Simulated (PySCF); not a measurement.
**Molecular orbitals of AcN**

PBE at R = 2.019 Å; basis Ac ANO-RCC-VDZP, N ANO-RCC-VDZP; spin-free X2C with a Gaussian nucleus; PySCF 2.14. State: triplet, about 0.2 electrons in the 5f shell (Mulliken). Only the outer orbitals are listed, counted within each symmetry.

```
spin  orbital  occ.  ε (eV)  on Ac (%)           main shells (%)
   α      16σ     1  -21.31         73           73 Ac p, 22 N s
   α       9π     1  -19.68        100                  100 Ac p
   α       9π     1  -19.68        100                  100 Ac p
   α      17σ     1  -14.28         31           68 N s, 21 Ac p
   α      18σ     1   -5.70         28   71 N p, 16 Ac d, 9 Ac p
   α      10π     1   -5.13         31           68 N p, 27 Ac d
   α      10π     1   -5.13         31           68 N p, 27 Ac d
   α      19σ     1   -3.69        100          85 Ac s, 10 Ac d
   α       5δ     0   -2.14        100                   99 Ac d
   α       5δ     0   -2.14        100                   99 Ac d
   α      11π     0   -1.58         95          67 Ac p, 26 Ac d
   β      16σ     1  -20.73         78           78 Ac p, 18 N s
   β       9π     1  -19.45        100                  100 Ac p
   β       9π     1  -19.45        100                  100 Ac p
   β      17σ     1  -13.24         30           70 N s, 18 Ac p
   β      10π     1   -4.73         33           67 N p, 28 Ac d
   β      10π     1   -4.73         33           67 N p, 28 Ac d
   β      18σ     0   -3.63         37  61 N p, 19 Ac d, 15 Ac p
   β      19σ     0   -2.92        100          86 Ac s, 11 Ac d
   β       5δ     0   -1.50        100                   99 Ac d
```

Problem. Which are the highest filled and the lowest empty level, where do they sit, and how wide is the gap?

Solution. Highest filled α 19σ at -3.69 eV (in %: 85 Ac s, 10 Ac d); lowest empty β 18σ at -3.63 eV (in %: 61 N p, 19 Ac d, 15 Ac p); the gap at PBE is 0.06 eV.

| Quantity | Value |
| --- | --- |
| bond order (Mayer) | 2.47 |
| ⟨S²⟩ | 2.003 |
| charge on Ac (Mulliken, basis-dependent) | 0.35 |
| charge on Ac (Löwdin, basis-dependent) | 0.10 |
| dipole moment (positive dipole means Ac(−)N(+)) | -4.78 D |
| polarisability along the bond | 114.1 bohr³ |
| polarisability across the bond | 158.3 bohr³ |

These are scalar-relativistic numbers at best; spin–orbit coupling would shift them, the dissociation energy most. With d or f electrons several states lie close, and the lowest PBE0 determinant need not be the measured ground state.
